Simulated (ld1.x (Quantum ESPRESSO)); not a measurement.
# polonium (Po): excitation energies, all-electron against TM

Po (Z = 84), norm-conserving Troullier–Martins (Kleinman–Bylander form), made with ld1.x (Quantum ESPRESSO) 7.5 (PBE, scalar-relativistic). Core [Xe] 4f14, reference 5d10 6s2 6p4. Waves: 6s (bound): rc 1.40 bohr; 6p (bound): rc 2.35 bohr; 5d (bound): rc 1.05 bohr. Local part: all-electron potential smoothed inside 1.10 bohr (lloc = -1). Core correction: none.

Energies are relative to the spin-unpolarised reference configuration 5d10 6s2 6p4; without spin polarisation the order of configurations can differ from experiment.

```csv
valence configuration,charge,ΔE all-electron (eV),error AE − PS (meV)
5d10 6s2 6p3,+1,9.209,-1.9
5d10 6s2 6p2,+2,26.204,-0.7
5d10 6s2 6p1,+3,51.713,+3.6
5d10 6s2 6p0,+4,86.311,+9.1
5d10 6s0 6p6,0,23.232,-9.0
5d10 6s1 6p4,+1,21.364,+17
5d10 6s2 6p3.5,+0.5,3.686,-1.1
```

Levels in the configuration 5d10 6s2 6p2:

| level | all-electron (eV) | pseudo (eV) |
| --- | --- | --- |
| 5d | -51.473 | -51.295 |
| 6s | -33.968 | -33.925 |
| 6p | -21.156 | -21.143 |

Note: ghost states, extra bound levels that the all-electron valence spectrum of the same l lacks: s at -246.7 eV, p at -189.9 eV. A true bound ghost makes a file unfit for plane-wave use.

Run time: the run behind this took 2.1 s (wall time) on one thread (processor not recorded).
